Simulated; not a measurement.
Problem. Name a neutral molecule of Br, C, Ga, O, Si and H with HOMO energy (B3LYP/def2-TZVPP) between -8.10 and -7.80 eV and HOMO–LUMO gap (PBE/def2-TZVPP) between 4.25 and 4.55 eV (PBE0-D4/def2-TZVP geometry).

Solution. `C[O][Ga]([Br])[O][SiH3]` (-8.06 eV, 4.42 eV); `CC(C)[O][Ga]([Br])[O][SiH3]` (-8.02 eV, 4.48 eV). Other molecules can fit too; these were computed, each in one conformer that needn't be the lowest.

B3LYP here is the variant with VWN-RPA as its local correlation; programs differ in this.

Wall times of runs on species here: PBE0-D4/def2-TZVP relaxation (2 runs), 25 to 70 s each. They ran on one NVIDIA H100 GPU, with 2 to 4 threads (processor not recorded). Some shared GPUs; development build.
